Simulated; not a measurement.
Reactions of AlFH3Sb, SMILES `[F][AlH][SbH2]`.

Isolated molecules relaxed with PBE0-D4/def2-TZVP; ΔE leaves out vibrations. CCSD(T)/CBS adds triple-zeta CCSD(T) − MP2 to the extrapolated MP2 energy (def2 sets, frozen cores). This one scheme is used for every species, atoms too. Open shells (•) are unrestricted, without spin–orbit coupling. Spin–orbit coupling would lower the free atoms: a little for Al, F. def2 core potentials past Kr. Bonds to Ge, Sb are less sure, by a few kJ/mol each and by 10 to 20 or more in all where they break to atoms, as the def2 sets lack core-valence functions. Scalar relativity is left out up to krypton. One conformer a species, not always the lowest.

Q: Order these by ΔE at CCSD(T)/CBS, lowest first. (Estimate.)
A. `[F][AlH][SbH2]` → Al• + F• + 3 H• + Sb•
B. `[F][AlH][SbH2]` + `C[N](C)[GeH3]` → `C[N](C)[AlH][F]` + `[GeH3][SbH2]`
C. `[F][AlH][SbH2]` + `CC(=N)O` → `C/C(O)=[N]\[SbH2]` + `[F][AlH2]`
D. `[F][AlH][SbH2]` + `CN[SiH3]` → `C[N]([SiH3])[AlH][F]` + stibine
E. `[F][AlH][SbH2]` + `[SiH3]OP` → `[F][AlH][PH2]` + `[SiH3][O][SbH2]`
F. `[F][AlH][SbH2]` + `OBN[SiH3]` → `O[BH][SbH2]` + `[F][AlH][NH][SiH3]`
G. `[F][AlH][SbH2]` + `CC(N)F` → `C[CH](N)[SbH2]` + `[F][AlH][F]`

A: G (-1.33 eV), B (-0.85 eV), D (-0.38 eV), E (-0.06 eV), F (+0.74 eV), C (+0.88 eV), A (+16.84 eV).

Largest T1 diagnostic: 0.018, for Al•.

Wall-clock times of runs on species here (4 to 13 atoms): PBE0-D4/def2-TZVP relaxation (19 runs), 1.4 to 77 s each; PBE0-D4/def2-TZVP vibrational analysis (17 runs), 3 s to 7.9 min each. They ran on 2 to 4 threads of various AMD EPYC, Arm Neoverse and Intel Xeon processors (where recorded). Some hosts were shared, and the program was a development build.
